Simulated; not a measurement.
Reactions of `[SiH3]C[SiH2]Br`.

Gas-phase electronic energies from the program, PBE0-D4/def2-TZVP geometries. CBS: MP2 limit from def2 TZ/QZ plus the TZ coupled-cluster correction, frozen cores. This one scheme is used for every species. Functionals use def2-TZVPP. Elements past krypton have def2 core potentials. For Br, Ge, Hf, Se outer-core shells are correlated without core-valence functions, which leaves a few kJ/mol of doubt a bond. Scalar relativity is left out up to krypton. Each species was taken in one conformer, which may not be the lowest.

```
                                                                                     reaction  CCSD/CBS(def2) (eV)  PBE0-D4 (eV)  CCSD(T)/CBS(def2) (eV)
                                         `[SiH3]C[SiH2]Br` + `C#C` → `C#C[SiH2]C[SiH3]` + HBr                 0.65          0.62                    0.63
            `[SiH3]C[SiH2]Br` + `C#C[SiH2][AlH][Cl]` → `C#C[SiH2][AlH][SiH3]` + `ClC[SiH2]Br`                 2.55          2.17                    2.43
          `[SiH3]C[SiH2]Br` + `N[SiH]1C[SiH2]1` → `N[Si@@H]1[SiH2][C@H]1[SiH3]` + `C[SiH2]Br`                -0.27         -0.26                   -0.28
`[SiH3]C[SiH2]Br` + `[F][Hf]([F])([F])[SeH]` → `[SiH3]C[SiH2][SeH]` + `[F][Hf]([F])([F])[Br]`                -0.29         -0.31                   -0.29
                    `[SiH3]C[SiH2]Br` + `CO[Si](O)(O)O` → `CO[Si](O)(O)O[SiH3]` + `C[SiH2]Br`                -1.16         -1.04                   -1.12
                         `[SiH3]C[SiH2]Br` + `[NH2][AlH2]` → `[AlH2][NH][SiH2]Br` + `C[SiH3]`                -0.62         -0.57                   -0.61
                                                    `[SiH3]C[SiH2]Br` → `C[SiH3]` + `[SiH]Br`                 2.08          2.16                    2.11
                                      `[SiH3]C[SiH2]Br` + `C#CO` → `C#CO[SiH2]Br` + `C[SiH3]`                -0.87         -0.75                   -0.85
       `[SiH3]C[SiH2]Br` + `[SiH3][NH][AlH][Cl]` → `[SiH3][N]([SiH3])[AlH][Cl]` + `C[SiH2]Br`                -0.55         -0.51                   -0.55
                  `[SiH3]C[SiH2]Br` + `C#[C][GeH2][Cl]` → `[Cl][GeH2][SiH2]Br` + `C#CC[SiH3]`                 0.39          0.23                    0.40
```

Largest T1 diagnostic: 0.015, for `[F][Hf]([F])([F])[SeH]`.

Wall times of runs on species here (2 to 15 atoms): PBE0-D4/def2-TZVPP single point (26 runs), 0.4 to 9.5 s each on 2 to 4 threads, plus one NVIDIA H100 GPU for 2 of the runs; PBE0-D4/def2-TZVP relaxation (26 runs), 2.4 s to 3.1 min each on 2 to 4 threads, plus one NVIDIA H100 GPU for 2 of the runs; CCSD(T)/def2-TZVPP single point (26 runs), 0.89 s to 12 min each on 2 to 4 threads, plus one NVIDIA H100 GPU for 2 of the runs; PBE0-D4/def2-TZVP vibrational analysis (21 runs), 3.5 s to 3.2 min each on 2 to 4 threads, plus one NVIDIA H100 GPU for one of the runs. They ran on various AMD EPYC, Arm Neoverse and Intel Xeon processors (where recorded). Some hosts and some GPUs were shared, and the program was a development build.
